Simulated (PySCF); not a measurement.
## From a computed spectrum to the compound

A species of 5 atoms with charge 0 has these harmonic modes (B3LYP, small Gaussian bases with core potentials, PySCF 2.14.0):

```
cm⁻¹  km/mol  symmetry
  73    11.1        πu
  73    11.1        πu
 167     0.0        πg
 167     0.0        πg
 274     4.2        πu
 274     4.2        πu
 453     0.0       σg+
 511    77.2       σu+
2179   648.9       σu+
2190     0.0       σg+
```

(1) Which species is it, and in which structure?

Results:

(1) Hg(NC)2 (singlet):
```xyz
5

Hg    0.0000    0.0000    0.0000
N     0.0000    0.0000    1.9709
C     0.0000    0.0000    3.1519
N     0.0000    0.0000   -1.9709
C     0.0000    0.0000   -3.1519
```
Ideal gas at 298.15 K and 1 bar: S = 323.7 J/(mol K), Cp = 86.6 J/(mol K), H − H(0 K) = 19.7 kJ/mol (rigid rotor, harmonic modes, spin degeneracy alone). 
 The answer isn't unique; the calculation gave this one.

Time and hardware: the PySCF run behind this (5 atoms in its input) took 12 s of wall time on 2 threads of Arm Neoverse V2. The host was shared, so the time is rough.
